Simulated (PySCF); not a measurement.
Values are calculated unless marked as measured or tabulated.
Si2GeH8SNO

The system: Si2GeH8SNO, a small molecule (built as: Ge site whose three back bonds go to SiH3, OH, SSiH3; end group NH); neutral, doublet. The structure, one conformer, was relaxed in the gas phase by PBE0-D3(BJ)/def2-SVP. No frequency run checks that it is a minimum.

SMILES: [NH][Ge]([OH])([SiH3])[S][SiH3]

```xyz
14

Ge    0.471   -0.484    0.386
Si    2.528    0.499   -0.310
O    -0.311   -1.245   -1.025
S    -0.931    1.116    1.103
Si   -2.502    0.825   -0.348
N     0.543   -1.810    1.681
H     3.067    1.294    0.832
H     3.509   -0.552   -0.710
H     2.225    1.395   -1.462
H    -0.746   -2.068   -0.770
H    -2.047    1.103   -1.738
H    -3.523    1.838    0.050
H    -3.111   -0.532   -0.258
H     0.820   -1.393    2.583
```
Atom numbers follow the order of the file, from 1.

EPR values by unrestricted B3LYP, IGLO-III on N O S Si, def2-TZVP-core on Ge, pcH-1 on H (-core: s and p functions uncontracted, three tight s functions added).

Task: Predict g and the largest hyperfine couplings. Where does the spin sit?

Result: g = 2.0025, 2.0031, 2.0069. The spin sits on N6 (99 %, bonded to 1 Ge + 1 H) by Mulliken populations.
| atom | isotope | isotropic (MHz) | dipolar, principal values (MHz) |
| --- | --- | --- | --- |
| N6 | 14N | 26.5 | -41.7, -40.0, 81.7 |
| H14 | 1H | -55.9 | -50.3, -8.8, 59.1 |
| Si2 | 29Si | -19.9 | -7.0, 3.4, 3.6 |
| Ge1 | 73Ge | 16.2 | -1.2, 0.5, 0.7 |
| S4 | 33S | 3.8 | -5.9, -5.7, 11.7 |
| H9 | 1H | 9.1 | -1.0, -0.5, 1.5 |

Task: How do the isotropic couplings move with BHandHLYP?

Result: N6 26.5 to 36.3 MHz, H14 -55.9 to -65.5 MHz, Si2 -19.9 to -18.2 MHz, Ge1 16.2 to 19.8 MHz.

Hyperfine couplings lack scalar relativity, which matters from Cu on.

Cost: of two timed runs behind this (inputs of 14 atoms), the shorter took 3.8 min of wall time and the longer 4.2 min, on one thread of Intel Xeon Platinum 8375C. The hosts were shared with other jobs.
